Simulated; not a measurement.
Task: The mean radii <r> (bohr) of the occupied orbitals of an atom or ion are listed with their occupations. Calculated with a radial shooting solver on a logarithmic mesh with Libxc functionals: scalar-relativistic Kohn-Sham, AM05, spin-polarised, spherical densities, finite nucleus; Fermi nuclear charge, rms radius of each element as measured or else 0.836 A^(1/3) + 0.57 fm.

orbital  occ.       <r>
1s up       1  0.009306
1s down     1  0.009306
2s up       1   0.03912
2s down     1   0.03912
2p up       3   0.04013
2p down     3   0.04013
3s up       1    0.1026
3s down     1    0.1026
3p up       3    0.1132
3p down     3    0.1132
3d up       5    0.1048
3d down     5    0.1048
4s up       1    0.2187
4s down     1    0.2187
4p up       3    0.2480
4p down     3    0.2480
4d up       5    0.2563
4d down     5    0.2563
4f up       7    0.2425
4f down     7    0.2425
5s up       1    0.4291
5s down     1    0.4291
5p up       3    0.5004
5p down     3    0.5004
5d up       5    0.5624
5d down     5    0.5624
6s up       1    0.8612
6s down     1    0.8613
5f up       7    0.6559
5f down     7    0.6558
6p up       3     1.077
6p down     3     1.076
6d up       5     1.478
6d down     5     1.459
7s up       1     2.070
7s down     1     2.030
7p up       3     3.226

Name the element and its charge. Open shells, if any, are filled with parallel spins first.

Result: Z = 115, moscovium, charge 0: Mc in [Rn] 5f14 6d10 7s2 7p3. The 1s radius gives Z: for a bare nucleus <r> = (2 gamma + 1)/(2Z) with gamma = sqrt(1 - (Z/c)^2), 0.009077 bohr for Z = 115, and screening makes it slightly larger (0.009306 here). The occupations add up to 115, and the charge is Z minus that.

Cost: the calculation behind this took 0.47 s of wall time on one thread (processor not recorded).
